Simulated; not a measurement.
Species: Ba2+. Configuration: [Xe]. All-electron calculation, scalar-relativistic Kohn-Sham, r2SCAN, spin-unpolarised, spherical densities, finite nucleus; meta-GGA in the generalised Kohn-Sham scheme; Fermi nuclear charge, rms radius 4.8378 fm. Program: a radial shooting solver on a logarithmic mesh with Libxc functionals.

Local quantities along the radius. ELF = 1/(1 + alpha^2) is the electron localisation function; alpha = (tau - tau_W)/tau_unif compares the Pauli kinetic energy density with that of the uniform gas; s = |grad rho|/(2 (3 pi^2)^(1/3) rho^(4/3)) is the reduced gradient; r v_xc is r times the local exchange-correlation potential (hartree bohr, multiplicative part alone). tau is taken from the large components.

| r (bohr) | ELF | alpha | s | r v_xc |
|---|---|---|---|---|
| 0.0008955 | 0.999 | 0.02385 | 0.8482 | -0.1041 |
| 0.001204 | 0.999 | 0.02386 | 0.7328 | -0.1194 |
| 0.001606 | 0.999 | 0.02450 | 0.6507 | -0.1402 |
| 0.002159 | 0.999 | 0.02602 | 0.5912 | -0.1686 |
| 0.00288 | 0.999 | 0.02870 | 0.5531 | -0.2044 |
| 0.003872 | 0.999 | 0.03336 | 0.5313 | -0.2504 |
| 0.005205 | 0.998 | 0.04132 | 0.5258 | -0.3064 |
| 0.006943 | 0.997 | 0.05494 | 0.5359 | -0.3704 |
| 0.009334 | 0.993 | 0.08139 | 0.5636 | -0.4447 |
| 0.01245 | 0.982 | 0.1346 | 0.6091 | -0.5240 |
| 0.01674 | 0.936 | 0.2605 | 0.6722 | -0.6119 |
| 0.0225 | 0.757 | 0.5672 | 0.7243 | -0.6564 |
| 0.03001 | 0.435 | 1.141 | 0.6719 | -0.5700 |
| 0.04035 | 0.327 | 1.436 | 0.4380 | -0.7029 |
| 0.05382 | 0.527 | 0.9474 | 0.2832 | -0.8602 |
| 0.07236 | 0.737 | 0.5975 | 0.3426 | -1.040 |
| 0.09729 | 0.672 | 0.6993 | 0.4803 | -1.089 |
| 0.1298 | 0.368 | 1.309 | 0.4620 | -1.003 |
| 0.1745 | 0.439 | 1.130 | 0.2247 | -1.183 |
| 0.2327 | 0.734 | 0.6025 | 0.3101 | -1.471 |
| 0.3128 | 0.658 | 0.7212 | 0.5988 | -1.375 |
| 0.4206 | 0.194 | 2.038 | 0.5280 | -1.071 |
| 0.561 | 0.589 | 0.8355 | 0.1845 | -1.428 |
| 0.7542 | 0.752 | 0.5746 | 0.4709 | -1.487 |
| 1.006 | 0.402 | 1.219 | 0.7448 | -1.135 |
| 1.352 | 0.347 | 1.371 | 0.5148 | -1.170 |
| 1.818 | 0.791 | 0.5145 | 0.6325 | -1.196 |
| 2.425 | 0.781 | 0.5294 | 1.238 | -1.067 |
| 3.261 | 0.370 | 1.306 | 2.905 | -0.3012 |
| 4.349 | 0.026 | 6.182 | 8.598 | -0.1382 |
| 5.847 | 0.000 | 65.49 | 37.98 | -0.05854 |

On this mesh the ELF has minima near r = 0.040, 0.15, 0.42, 1.2 bohr, which separate the shells, and maxima near 0.084 (0.75), 0.27 (0.76), 0.65 (0.76), 2.1 (0.83).

Timing: the run behind this needed 0.1 s of wall time on one thread (processor not recorded).
